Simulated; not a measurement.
Born–Oppenheimer molecular dynamics of ClH3Sn (5 atoms, charge 0, multiplicity 1). It starts at the highest image of a converged band, a first-order saddle point between two minima.

All numbers below come from an electronic-structure code, RKS BHLYP-D4/def2-mTZVP.

```yaml
ensemble: NVE (velocity Verlet)
time_step: 0.5 fs
steps_asked: 200
starting_velocities_drawn_for: 300 K
seed: 2541
```

Frames 5 fs apart, positions in Å, forces in eV/Å.

Velocities at 10.0 fs (Å/ps):

```
Sn -0.30 -0.29 -1.41
Cl 1.81 0.41 1.82
H 3.54 5.34 73.25
H -12.24 11.11 28.99
H -20.09 3.51 -0.25
```

```xyz
5
Properties=species:S:1:pos:R:3:forces:R:3 time_fs=10.0 energy_less_start_eV=-0.273 T=1000
Sn 0.236 -0.003 -0.475 -0.63 0.33 -1.51
Cl 1.366 0.004 2.059 -0.09 -0.08 1.46
H 1.852 0.082 0.849 0.86 0.05 -0.25
H -0.787 1.411 -0.126 0.00 -0.45 0.04
H -0.931 -1.309 -0.457 -0.15 0.16 0.26
5
Properties=species:S:1:pos:R:3:forces:R:3 time_fs=15.0 energy_less_start_eV=-0.457 T=1473
Sn 0.233 -0.004 -0.484 -1.03 0.39 -0.97
Cl 1.372 0.005 2.079 0.13 -0.08 0.68
H 2.076 0.135 0.994 0.40 0.03 0.23
H -0.831 1.394 0.014 0.32 -0.63 -0.16
H -1.037 -1.263 -0.427 0.19 0.29 0.22
5
Properties=species:S:1:pos:R:3:forces:R:3 time_fs=20.0 energy_less_start_eV=-0.438 T=1430
Sn 0.229 -0.004 -0.494 -0.42 -0.08 -0.76
Cl 1.379 0.006 2.105 2.16 0.27 -1.50
H 2.386 0.190 1.125 -1.86 -0.36 2.10
H -0.814 1.248 0.125 -0.06 0.26 0.03
H -1.106 -1.158 -0.345 0.17 -0.09 0.13
5
Properties=species:S:1:pos:R:3:forces:R:3 time_fs=25.0 energy_less_start_eV=-0.543 T=1704
Sn 0.224 -0.005 -0.506 -0.10 -0.10 -0.59
Cl 1.394 0.008 2.125 -3.14 -0.67 1.91
H 2.456 0.196 1.602 3.31 0.56 -1.52
H -0.805 1.155 0.243 -0.13 0.68 0.13
H -1.135 -1.076 -0.232 0.07 -0.47 0.07
5
Properties=species:S:1:pos:R:3:forces:R:3 time_fs=30.0 energy_less_start_eV=-0.417 T=1376
Sn 0.218 -0.005 -0.520 -0.87 0.41 0.13
Cl 1.403 0.007 2.152 3.28 0.46 -0.10
H 2.811 0.246 1.941 -3.24 -0.59 0.40
H -0.812 1.199 0.375 0.47 -0.04 -0.40
H -1.139 -1.092 -0.102 0.36 -0.24 -0.03
5
Properties=species:S:1:pos:R:3:forces:R:3 time_fs=35.0 energy_less_start_eV=-0.634 T=1930
Sn 0.211 -0.005 -0.533 -0.82 0.31 0.25
Cl 1.428 0.009 2.180 -2.48 -0.44 0.20
H 2.627 0.196 2.331 2.48 0.34 0.09
H -0.722 1.246 0.422 0.38 -0.25 -0.46
H -1.060 -1.165 0.022 0.43 0.05 -0.08
5
Properties=species:S:1:pos:R:3:forces:R:3 time_fs=40.0 energy_less_start_eV=-0.582 T=1800
Sn 0.202 -0.004 -0.545 0.19 -0.30 -0.56
Cl 1.445 0.009 2.209 1.97 0.23 1.42
H 2.702 0.172 2.751 -1.97 -0.30 -1.12
H -0.554 1.250 0.376 -0.27 0.33 0.19
H -0.887 -1.233 0.130 0.08 0.04 0.07
5
Properties=species:S:1:pos:R:3:forces:R:3 time_fs=45.0 energy_less_start_eV=-0.623 T=1900
Sn 0.194 -0.004 -0.559 0.46 -0.25 -0.77
Cl 1.469 0.010 2.245 0.58 0.04 0.93
H 2.562 0.113 2.969 -0.53 -0.09 -0.65
H -0.438 1.316 0.362 -0.37 0.19 0.29
H -0.692 -1.289 0.255 -0.14 0.10 0.19
5
Properties=species:S:1:pos:R:3:forces:R:3 time_fs=50.0 energy_less_start_eV=-0.560 T=1737
Sn 0.186 -0.004 -0.574 -0.03 0.24 -0.07
Cl 1.492 0.011 2.284 -0.37 -0.01 0.17
H 2.416 0.035 3.162 0.49 0.00 0.14
H -0.401 1.415 0.404 -0.02 -0.61 -0.21
H -0.522 -1.316 0.418 -0.06 0.38 -0.03
5
Properties=species:S:1:pos:R:3:forces:R:3 time_fs=55.0 energy_less_start_eV=-0.400 T=1331
Sn 0.178 -0.004 -0.589 -0.09 0.03 0.06
Cl 1.513 0.011 2.325 1.69 -0.07 2.42
H 2.425 -0.029 3.382 -1.53 0.09 -2.09
H -0.377 1.390 0.407 0.00 -0.39 -0.16
H -0.369 -1.258 0.575 -0.07 0.34 -0.24
5
Properties=species:S:1:pos:R:3:forces:R:3 time_fs=60.0 energy_less_start_eV=-0.337 T=1171
Sn 0.171 -0.004 -0.605 0.23 -0.50 -0.56
Cl 1.540 0.011 2.376 -2.34 0.35 -2.74
H 2.247 -0.088 3.329 2.58 -0.29 3.15
H -0.359 1.289 0.383 -0.27 0.58 0.32
H -0.236 -1.129 0.682 -0.21 -0.15 -0.16
5
Properties=species:S:1:pos:R:3:forces:R:3 time_fs=65.0 energy_less_start_eV=-0.256 T=962
Sn 0.163 -0.005 -0.621 0.01 0.06 -0.21
Cl 1.560 0.013 2.420 1.81 -0.39 2.97
H 2.364 -0.165 3.586 -1.57 0.45 -2.57
H -0.394 1.298 0.414 -0.05 0.29 -0.09
H -0.148 -1.031 0.750 -0.19 -0.42 -0.10
```

Of the whole run (100 fs, mean temperature of the second half 1451 K): The conserved energy stayed within 0.67 meV per atom of its start (net change 0.18 meV per atom), so the integration is sound. The kinetic energy rose, since the run started high on the potential surface and went downhill. It ends in pieces (ClH + H2Sn), so much of that is their flight and rotation, not heat. A run of 0.1 ps of so small a system gives no equilibrium averages. The orbitals stay closed-shell, which can raise the energy where a bond breaks towards radicals; this wasn't checked here.

Time of the run: 5.5 min on 1 thread of Intel(R) Xeon(R) Platinum 8559C (Emerald Rapids), on a shared host, peak memory 0.15 GiB.
